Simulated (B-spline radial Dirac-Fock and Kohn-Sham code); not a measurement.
# Pu⁶¹⁺: scattering cross sections and density moments

System: Pu⁶¹⁺, configuration [Ar] 3d10 4s2 4p3.

The computed values come from a radial B-spline solver: relativistic Hartree-Fock (Dirac-Fock) wave functions, averaged over the configuration.

```
Sum of ⟨r⟩                          : 4.317 bohr
Sum of ⟨r²⟩                         : 0.8775 bohr²
Sum of ⟨1/r⟩                        : 681.30 per bohr
Langevin diamagnetic susceptibility : -0.695 × 10⁻⁶ cm³/mol
Lamb shielding (α²/3)Σ⟨1/r⟩         : 12090 ppm
```

Coherent scattering is the Thomson cross section weighted by f₀², without anomalous dispersion; incoherent scattering is Klein-Nishina weighted by S. The Lamb formula is the non-relativistic shielding expression. Electron correlation is left out. A dash stands where the photon energy is too low for the approximation behind that column; near and below the binding energies the other columns are rough too.

```csv
hν (keV),coherent (b),incoherent (b),incoherent per electron (b)
1,723.5,–,–
5,702.1,–,–
8.0478,669.3,–,–
10,642.8,–,–
17.4793,524.0,2.807,0.0851
30,350.5,5.134,0.156
50,196.1,7.592,0.230
100,72.76,10.26,0.311
```
